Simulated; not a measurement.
CH₆InNO, singlet: at the start structure of a reaction step.

Input (in.yaml):

```yaml
crystal:
  periodic: [false, false, false]
  atoms:
    - {symbol: In, position_ang: [-0.096277, 0.323379, -0.122116]}
    - {symbol: O, position_ang: [-0.675561, 2.105280, 0.571974]}
    - {symbol: N, position_ang: [-0.178554, 0.422639, -2.128709]}
    - {symbol: H, position_ang: [-0.190526, 1.343753, -2.540922]}
    - {symbol: C, position_ang: [0.322517, -1.323540, 1.172323]}
    - {symbol: H, position_ang: [-0.743737, 2.144907, 1.527602]}
    - {symbol: H, position_ang: [0.382136, -0.198651, -2.690604]}
    - {symbol: H, position_ang: [-0.555784, -1.540199, 1.781397]}
    - {symbol: H, position_ang: [0.585047, -2.209421, 0.595172]}
    - {symbol: H, position_ang: [1.150838, -1.068046, 1.833882]}
basis:
  gaussian: {orbitals: def2-TZVPP}
hamiltonian: {xc: pbe, dispersion: d4}
```

Launched with

```bash
dft run in.yaml --threads 4 --pin off --events-out ev --progress --plain --max-ram 9574MiB
```

The run's output:

```
Functional definition: PBE
  name "PBE"
  cite "Perdew, Burke & Ernzerhof, Phys. Rev. Lett. 77, 3865 (1996) doi:10.1103/PhysRevLett.77.3865"
  parent pbe
  parameter kappa = 0.804
  parameter beta = 0.06672455060314922
  exchange = pbe_x(kappa = kappa, mu = beta*pi^2/3)
  correlation = pbe_c(beta = beta)
1228 factors; their error is unknown
mean field evaluation 1: about -9815.1622 eV, gradient 1.2e2 eV
mean field evaluation 2: about -9689.3215 eV, gradient 2.3e2 eV
mean field evaluation 4: about -9840.8934 eV, gradient 3.1e1 eV
mean field evaluation 8: about -9843.0437 eV, gradient 3.7e-1 eV
mean field evaluation 16: about -9843.0321 eV, gradient 1.8e-4 eV
mean field -9843.03211624 eV, -361.7247584252 hartree, gradient 2.6e-5 eV, S^2 0.000000; 0 other end points of the search recorded, 0 dependent functions left out
reference -9843.03218133 eV, -361.7247608172 hartree; 24, 24 occupied and 203, 203 virtual orbitals, 1228 factors
Total energy: -9843.18853315 eV, -361.7305066404 hartree
```

The lines “mean field evaluation” count trial sets of orbitals through the whole run, from several starts and some on an approximate energy, so they need not fall steadily or lie above the final value.

The run took about 1.6 s on 4 CPU threads of an Arm Neoverse V1 (shared host).
